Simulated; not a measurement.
Reactions of C₃H₉NO (`COCCN`).

Program: an electronic-structure code. Geometries: PBE0-D4/def2-TZVP. ΔE: electronic, gas phase. CBS: MP2 limit from def2 TZ/QZ plus the TZ coupled-cluster correction, frozen cores. This one scheme is used for every species. DFT in def2-TZVPP. Triplets are unrestricted, without spin–orbit coupling. One conformer a species, not always the lowest.

| reaction | PBE-D4 (kcal/mol) | ωB97X-V (kcal/mol) | HF/CBS(def2) (kcal/mol) | r2SCAN-D4 (kcal/mol) | CCSD(T)/CBS(def2) (kcal/mol) |
| --- | --- | --- | --- | --- | --- |
| `COCCN` + NH₃ → `NCCN` + CH₃OH | 1.7 | 1.9 | 0.8 | 2.3 | 1.4 |
| `COCCN` + `N=C=N` → `COCN=C=N` + CH₃NH₂ | 4.4 | 4.8 | 3.7 | 4.7 | 5.2 |
| `COCCN` → `CNCOC` | 1.0 | 1.2 | 1.3 | 1.1 | 2.0 |
| `COCCN` → `CC(C)(N)O` | -17.4 | -17.9 | -15.8 | -19.1 | -19.9 |
| `COCCN` + HCl → `COCCCl` + NH₃ | -2.9 | -2.5 | -3.1 | -3.0 | -3.2 |
| `COCCN` → `CCC(N)O` | -17.9 | -18.0 | -16.7 | -18.7 | -19.4 |
| `COCCN` → `[CH2]` (triplet) + `NCCO` | 95.9 | 97.0 | 59.5 | 88.8 | 93.1 |
| `COCCN` + `CCS` → `CCSCN` + `COC` | 0.8 | 2.1 | 3.3 | 1.6 | 2.0 |
| `COCCN` + `BN` → `BNCCN` + CH₃OH | -2.6 | -2.0 | -1.6 | -1.8 | -3.1 |
| `COCCN` + `[AlH3]` → `CO[CH2][AlH2]` + CH₃NH₂ | -2.4 | -0.7 | -0.8 | -1.9 | -1.4 |

Largest T1 diagnostic: 0.017, for `N=C=N`.

Wall times of runs on species here (2 to 14 atoms): PBE-D4/def2-TZVPP single point (21 runs), 0.25 to 7.5 s each; PBE0-D4/def2-TZVP vibrational analysis (17 runs), 1.5 s to 5.1 min each. They ran on 2 to 4 threads of various AMD EPYC, Arm Neoverse and Intel Xeon processors (where recorded). Some hosts were shared with other jobs. The program was a development build.
